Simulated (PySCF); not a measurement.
An unknown is described by computed data only.

Elements present: C, F and H. Monoisotopic mass: 132.0751 u.

| Quantity | Value |
| --- | --- |
| 13C NMR | chemical shifts (computed TMS as zero) by class: 145.9 (1 C), 145.3 (1 C), 134.5 (1 C), 123.0 (1 C), 118.0 (1 C), 37.0 (1 C), 32.8 (1 C) ppm [GIAO PBE0/pcSseg-1] |
| Rotational structure | rotational constants A, B, C: 2.332, 0.897, 0.742 GHz [GFN2-xTB] |
| NMR, other nuclei | isotropic shieldings of nuclei other than C and H, by class: 303 (2 F) ppm [GIAO PBE0/pcSseg-1] |
| Dipole | 2.98 D [PBE0/pcSseg-1] |
| 1H NMR | chemical shifts (computed TMS as zero) by class: 6.68 (1 H), 6.33 (1 H), 6.15 (1 H), 6.09 (1 H), 5.51 (1 H), 5.39 (1 H), 2.36 (2 H), 2.16 (2 H) ppm [GIAO PBE0/pcSseg-1] |

Gas-phase values; electronic properties from PySCF, density fitting. Levels stand in brackets. The structure is a single GFN2-xTB conformer in the gas phase; no vibrational or solvent corrections. Each NMR value is the plain mean over a class of atoms that symmetry, rotation or inversion makes alike.

**Question.** Which formula fits the mass and the elements?

**Answer.** C7H10F2 (calculated 132.0751). No other formula that holds each of these elements comes within 0.0003 u with a fitting electron parity and a possible valence count.

**Question.** Give a SMILES that accounts for the data.

**Answer.** Numbering: `[CH2:1]=[CH:2][CH2:3][CH2:4]/[CH:5]=[CH:6]\[CH:7]([F:8])[F:9]`. Its formula, C7H10F2, gives 2 degrees of unsaturation: 0 rings and 2 π bonds in the structure found. 7 carbons fall into 7 classes; from least to most shielded: alkene CH carbon [C2] (145.9 ppm), alkene CH carbon [C5] (145.3 ppm), alkene CH carbon [C6] (134.5 ppm), terminal =CH2 carbon [C1] (123.0 ppm), CHF2 carbon [C7] (118.0 ppm), allylic carbon [C3] (37.0 ppm), allylic carbon [C4] (32.8 ppm). Hydrogen classes from least to most shielded: 1 H on a CHF2 carbon, C7 (6.68 ppm), 1 H on an alkene CH carbon, C2 (6.33 ppm), 1 H on an alkene CH carbon, C5 (6.15 ppm), 1 H on an alkene CH carbon, C6 (6.09 ppm), 1 H on a terminal =CH2 carbon, C1 (5.51 ppm), 1 H on a terminal =CH2 carbon, C1 (5.39 ppm), 2 H on an allylic carbon, C4 (2.36 ppm), 2 H on an allylic carbon, C3 (2.16 ppm). The other shieldings belong to: 303 ppm, fluorine of a CF2 group [F8/F9]. The optimised geometry has point group C1 and is an asymmetric top. Structure: `C(CC=C)/C=C\C(F)F`. Computed isomers that give other values at the same levels: `C=C[C@@H](C)C(=C)C(F)F` (13C chemical shifts (computed TMS as zero) by class: 154.6 (1 C), 152.1 (1 C), 123.1 (1 C), 119.4 (1 C), 118.0 (1 C), 45.3 (1 C), 20.2 (1 C) ppm); `CC/C=C(/C=C/F)CF` (13C chemical shifts (computed TMS as zero) by class: 162.5 (1 C), 145.6 (1 C), 136.3 (1 C), 122.1 (1 C), 79.2 (1 C), 26.5 (1 C), 17.6 (1 C) ppm); `F[C@@H]1CCC2(CC2)[C@@H]1F` (13C chemical shifts (computed TMS as zero) by class: 101.1 (1 C), 97.7 (1 C), 36.4 (1 C), 32.3 (1 C), 23.5 (1 C), 18.1 (1 C), 13.5 (1 C) ppm). The assignments are read from this structure; whether some other isomer fits the data as well wasn't checked.

Shape of the structure used: `[CH2:1]=[CH:2][CH2:3][CH2:4]/[CH:5]=[CH:6]\[CH:7]([F:8])[F:9]`: C1–C2–C3–C4 120°, C2–C3–C4–C5 66°, C3–C4–C5–C6 -107°, C5–C6–C7–F8 -104°.

Timing: 4 timed runs behind this (PBE0/pcSseg-1 NMR shielding; inputs of 19 atoms) needed 43 to 76 s of wall time each, on one thread of Arm Neoverse N1 (where recorded). Some hosts were shared, so the times are rough.
